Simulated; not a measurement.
CH$_{5}$FNOSTa, SMILES `C[O][Ta]([NH2])([F])=[S]`. Total charge 0; spin multiplicity 1. Ta takes the def2 core potential.

Z-matrix (Å, degrees):
```
C
Ta 1 3.145
O 1 1.403 2 18.3
H 1 1.093 2 115.8 3 -73.3
H 1 1.092 2 119.4 3 60.1
H 1 1.093 2 92.3 3 174.0
F 2 1.884 1 115.8 3 -58.0
N 2 1.964 1 114.0 3 72.0
S 2 2.166 1 97.0 3 -176.5
H 8 1.009 2 125.1 1 112.5
H 8 1.011 2 124.1 1 -63.2
```

(1) List the harmonic frequencies (cm⁻¹, unscaled) at PBE0-D4/def2-TZVP. (Estimate.)

(2) Is this a minimum?

(3) Give the ideal-gas thermochemistry at 298.15 K and 1 bar (rigid rotor, harmonic oscillator; point group C1, symmetry number 1).

Answers

(1) Computed: 72, 81, 82, 171, 176, 189, 218, 237, 321, 476, 533, 561, 609, 661, 692, 1172, 1180, 1192, 1474, 1489, 1489, 1540, 3037, 3119, 3122, 3573, 3673.

(2) Yes, all 27 modes are real.

(3) Zero-point energy 186.3 kJ/mol; H(298) − E = 213.6 kJ/mol; entropy 412.9 J/(mol·K), of which translation 179.1, rotation 120.5, vibration 113.2; G(298) − E = 90.5 kJ/mol. Modes under 100 cm⁻¹ are hindered rotations or soft bends, so the harmonic entropy is rough.

Wall times of runs on this molecule (11 atoms): PBE0-D4/def2-TZVP relaxation, 23 s; PBE0-D4/def2-TZVP vibrational analysis, 2.1 min. They ran on one NVIDIA H100 GPU, with 2 threads of AMD EPYC 7R13. The hosts and some GPUs were shared, and the program was a development build.
